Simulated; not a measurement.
Species: Bk3+. Configuration: [Rn] 5f7 6f1 (not the ground configuration).

Method: Dirac Kohn-Sham, LDA (Slater exchange, Perdew-Wang correlation), spin-unpolarised, spherical densities, finite nucleus; open shells are shared between the two j in proportion to 2j + 1; Fermi nuclear charge, rms radius 5.82 fm (estimated from 0.836 A^(1/3) + 0.57 fm); computed with a radial shooting solver on a logarithmic mesh with Libxc functionals.

Energy parts (Ry):
part                        energy
total                  -64361.6153
kinetic                 81124.1507
electron-nucleus      -168033.3757
Hartree                 23570.3159
exchange-correlation    -1022.7061

Orbitals (lengths in bohr, moments of r in powers of bohr; <r^-3> diverges for s and p1/2; r(90%) holds 90 % of the orbital's charge):
1s1/2: occ. 2; eigenvalue (Ry) -9675.627; <r> 0.01261; <r^4> 1.477e-07; r(90%) 0.0235
2s1/2: occ. 2; eigenvalue (Ry) -1846.865; <r> 0.05206; <r^4> 0.00001947; r(90%) 0.0827
2p1/2: occ. 2; eigenvalue (Ry) -1787.184; <r> 0.04178; <r^4> 0.00001090; r(90%) 0.0712
2p3/2: occ. 4; eigenvalue (Ry) -1420.368; <r> 0.05271; <r^4> 0.00002261; <r^-3> 42880; r(90%) 0.0858
3s1/2: occ. 2; eigenvalue (Ry) -476.1839; <r> 0.1359; <r^4> 0.0006910; r(90%) 0.201
3p1/2: occ. 2; eigenvalue (Ry) -448.3195; <r> 0.1271; <r^4> 0.0005781; r(90%) 0.193
3p3/2: occ. 4; eigenvalue (Ry) -362.6426; <r> 0.1467; <r^4> 0.0009819; <r^-3> 10880; r(90%) 0.220
3d3/2: occ. 4; eigenvalue (Ry) -318.2198; <r> 0.1261; <r^4> 0.0006123; <r^-3> 1949; r(90%) 0.196
3d5/2: occ. 6; eigenvalue (Ry) -301.3693; <r> 0.1318; <r^4> 0.0007101; <r^-3> 1451; r(90%) 0.203
4s1/2: occ. 2; eigenvalue (Ry) -127.0554; <r> 0.2938; <r^4> 0.01366; r(90%) 0.421
4p1/2: occ. 2; eigenvalue (Ry) -114.1785; <r> 0.2910; <r^4> 0.01367; r(90%) 0.422
4p3/2: occ. 4; eigenvalue (Ry) -91.22644; <r> 0.3290; <r^4> 0.02198; <r^-3> 2957; r(90%) 0.475
4d3/2: occ. 4; eigenvalue (Ry) -70.68228; <r> 0.3235; <r^4> 0.02231; <r^-3> 503.1; r(90%) 0.479
4d5/2: occ. 6; eigenvalue (Ry) -66.54078; <r> 0.3346; <r^4> 0.02534; <r^-3> 363.8; r(90%) 0.494
4f5/2: occ. 6; eigenvalue (Ry) -39.45591; <r> 0.3190; <r^4> 0.02461; <r^-3> 92.86; r(90%) 0.492
4f7/2: occ. 8; eigenvalue (Ry) -38.32856; <r> 0.3243; <r^4> 0.02614; <r^-3> 86.26; r(90%) 0.499
5s1/2: occ. 2; eigenvalue (Ry) -31.08667; <r> 0.6012; <r^4> 0.2286; r(90%) 0.848
5p1/2: occ. 2; eigenvalue (Ry) -25.84823; <r> 0.6207; <r^4> 0.2665; r(90%) 0.883
5p3/2: occ. 4; eigenvalue (Ry) -20.02043; <r> 0.7008; <r^4> 0.4327; <r^-3> 747.6; r(90%) 0.996
5d3/2: occ. 4; eigenvalue (Ry) -12.29920; <r> 0.7704; <r^4> 0.6796; <r^-3> 108.2; r(90%) 1.12
5d5/2: occ. 6; eigenvalue (Ry) -11.42596; <r> 0.7977; <r^4> 0.7826; <r^-3> 76.90; r(90%) 1.16
6s1/2: occ. 2; eigenvalue (Ry) -6.64554; <r> 1.299; <r^4> 5.019; r(90%) 1.84
6p1/2: occ. 2; eigenvalue (Ry) -5.03511; <r> 1.427; <r^4> 7.538; r(90%) 2.04
6p3/2: occ. 4; eigenvalue (Ry) -4.00792; <r> 1.644; <r^4> 13.26; <r^-3> 126.9; r(90%) 2.35
5f5/2: occ. 3; eigenvalue (Ry) -3.06155; <r> 1.104; <r^4> 3.993; <r^-3> 10.72; r(90%) 1.73
5f7/2: occ. 4; eigenvalue (Ry) -2.93740; <r> 1.131; <r^4> 4.425; <r^-3> 9.732; r(90%) 1.77
6f5/2: occ. 0.428571; eigenvalue (Ry) -0.86090; <r> 4.375; <r^4> 680.7; <r^-3> 0.5152; r(90%) 6.36
6f7/2: occ. 0.571429; eigenvalue (Ry) -0.85488; <r> 4.418; <r^4> 704.7; <r^-3> 0.4940; r(90%) 6.41

The highest occupied level is 6f7/2 at -11.631 eV. Summed over all electrons, <r^2> = 67.72 bohr^2, which gives a Langevin (diamagnetic) susceptibility term of -53.6 x 10^-6 cm^3/mol.

Run time: the calculation behind this took 0.23 s of wall time on one thread (processor not recorded).
